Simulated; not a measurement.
A set of 12 reactions (redistribution), with CCSD(T)/CBS values in kJ/mol:

| reaction | ΔE |
| --- | --- |
| `O[SiH2]C[SiH](O)F` + `C[N]([GeH3])[SiH2]O` → `CN([SiH2]O)[SiH](O)F` + `O[SiH2][CH2][GeH3]` | -32.8 |
| `O[SiH2][AsH2]` + `CN([SiH3])[SiH2]O` → `CN([SiH2]O)[SiH2]O` + `[SiH3][AsH2]` | -22.2 |
| `C[CH2][Sn][F]` + `[OH][Mg][Br]` → `[F][Sn][Br]` + `C[CH2][Mg][OH]` | 48.5 |
| `CB(S)CCl` + `[SiH3][CH2][AlH][Cl]` → `CB(S)C[SiH3]` + `Cl[CH2][AlH][Cl]` | 2.7 |
| `[CH3][AlH][SnH2][SiH3]` + `CCBN[SiH3]` → `[SiH3][NH][SnH2][SiH3]` + `CC[BH][AlH][CH3]` | 219.9 |
| `O[SiH2][AsH2]` + `OCO[SiH2]S` → `O[SiH2]O[SiH2]S` + `OC[AsH2]` | -113.0 |
| `F[SiH2]S[SiH](F)F` + `C=CB(N)[SiH3]` → `C=CB(N)[SiH2]F` + `F[SiH](F)S[SiH3]` | 13.0 |
| `COB(F)[SiH2]F` + `[GeH3][Br]` → `COB(F)Br` + `F[SiH2][GeH3]` | -31.6 |
| `C[Si](N)(O)O[SiH3]` + `F[Si]S` → `C[Si](N)(O)F` + `[SiH3]O[Si]S` | -7.0 |
| `OC[CH2][SnH3]` + `NC(F)[SiH2]Cl` → `N[CH](F)[SnH3]` + `OCC[SiH2]Cl` | -2.9 |
| `O[Si@@H](F)N[Si@@H](O)F` + `O[SiH2]S[SiH](O)O` → `O[SiH](O)S[SiH](O)F` + `O[SiH2]N[SiH](O)F` | 11.8 |
| `C=C[CH2][AlH][Cl]` + `P[SiH2][AlH][Cl]` → `C=C[CH2][Al]([Cl])[Cl]` + `[AlH2][SiH2]P` | 12.7 |

Program: an electronic-structure code. Geometries: PBE0-D4/def2-TZVP. ΔE: electronic, gas phase. CCSD(T)/CBS adds triple-zeta CCSD(T) − MP2 to the extrapolated MP2 energy (def2 sets, frozen cores). This one scheme is used for every species. Functionals use def2-TZVPP. B3LYP here is the variant with VWN-RPA as its local correlation; programs differ in this. Elements past krypton have def2 core potentials. For As, Br, Ge, Mg, Sn outer-core shells are correlated without core-valence functions, which leaves a few kJ/mol of doubt a bond. Scalar relativity is left out up to krypton. One conformer a species, not always the lowest. Close contacts that the SMILES don't draw, and that count in the energies: Al···Cl 2.46 Å in `Cl[CH2][AlH][Cl]`.

(1) Give the mean, mean absolute and largest difference (level minus CCSD(T)/CBS, kJ/mol) for: PBE-D4, ωB97X-V, ωB97M-V, B2PLYP, PBE, r2SCAN, PBE0, B3LYP, MP2/def2-TZVPP, SCS-MP2/def2-TZVPP, HF/def2-QZVPP, MP2/def2-QZVPP, SCS-MP2/def2-QZVPP, MP2/CBS(def2). (An estimate is asked.)

The largest T1 diagnostic in the set is 0.015, for `F[Si]S` (customary mark 0.02).

CCSD(T)/CBS is a level of theory with its own doubt, and the functionals carry their triple-zeta basis error, so these figures describe this set and don't rank the functionals.

Answers

(1) The calculation gave: 
| level | mean | mean absolute | largest |
| --- | --- | --- | --- |
| PBE-D4 | 1.7 | 5.2 | 18.2 |
| ωB97X-V | 1.6 | 2.6 | 8.6 |
| ωB97M-V | 1.2 | 2.2 | 5.1 |
| B2PLYP | 1.0 | 2.3 | 8.0 |
| PBE | 2.1 | 6.0 | 19.0 |
| r2SCAN | 1.2 | 3.0 | 9.0 |
| PBE0 | 2.5 | 4.1 | 15.6 |
| B3LYP | 1.1 | 4.2 | -11.0 |
| MP2/def2-TZVPP | 0.7 | 1.9 | 6.7 |
| SCS-MP2/def2-TZVPP | 0.4 | 2.2 | 6.4 |
| HF/def2-QZVPP | 1.7 | 5.8 | 19.2 |
| MP2/def2-QZVPP | 0.2 | 1.8 | -5.3 |
| SCS-MP2/def2-QZVPP | -0.1 | 2.1 | -7.3 |
| MP2/CBS(def2) | -0.1 | 1.8 | 5.0 |

Wall times of runs on species here (3 to 15 atoms): PBE-D4/def2-TZVPP single point (47 runs), 0.75 to 15 s each on 2 to 4 threads, plus one NVIDIA H100 GPU for 10 of the runs; CCSD(T)/def2-QZVPP single point (2 runs), 2.4 to 8 s each on one NVIDIA H100 GPU, with 2 threads; wB97X-V/def2-TZVPP single point (47 runs), 2.2 to 21 s each on 2 to 4 threads, plus one NVIDIA H100 GPU for 10 of the runs; wB97M-V/def2-TZVPP single point (47 runs), 3.4 to 30 s each on 2 to 4 threads, plus one NVIDIA H100 GPU for 10 of the runs; PBE0-D4/def2-TZVP relaxation (47 runs), 4.6 s to 4.9 min each on 2 to 4 threads, plus one NVIDIA H100 GPU for 10 of the runs; PBE0-D4/def2-TZVP vibrational analysis (23 runs), 12 s to 5.7 min each on 2 to 4 threads. They ran on various AMD EPYC, Arm Neoverse and Intel Xeon processors (where recorded). Some hosts and some GPUs were shared, so the times are rough. The program was a development build.
